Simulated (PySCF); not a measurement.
C₃H₂F₂O₂, SMILES C=C1OC(F)(F)O1. Heavy atoms are numbered as in [CH2:1]=[C:2]1[O:3][C:4]([F:5])([F:6])[O:7]1. Hydrogens are named by the atom that carries them.

Coordinates come from a TPSSh-D3(BJ)/def2-SVP optimisation. The structure was generated by enumeration, and PubChem lists no compound with its InChIKey, so it may never have been made.

Method: PBE/def2-TZVP (PySCF).

Atomic charges (e), one atom of each kind:

```csv
atom,meta-Löwdin,Löwdin
C1 (CH2),-0.39,-0.23
C2,0.38,(withheld)
O3,-0.33,(withheld)
C4,0.82,-0.77
F5,-0.23,(withheld)
H on C1,0.16,0.14
```

Problem. What belongs in the gaps? (Estimate from the structure and the level; the computed values follow.)

Solution. 
- C2, Löwdin: -0.38
- O3, Löwdin: 0.30
- F5, Löwdin: 0.25

Problem. Give the Mayer and Wiberg (Löwdin basis) orders of the bonds. (An estimate is asked for; the answer gives what the named calculation found.)

Solution. 
| bond | Mayer | Wiberg |
|---|---|---|
| C1–C2 | 1.82 | 2.13 |
| C2–O3 | 1.06 | 1.46 |
| O3–C4 | 1.10 | 1.44 |
| C4–F5 | 1.24 | 1.84 |
| C4–F6 | 1.24 | 1.84 |
| C2–O7 | 1.06 | 1.46 |
| C4–O7 | 1.10 | 1.44 |
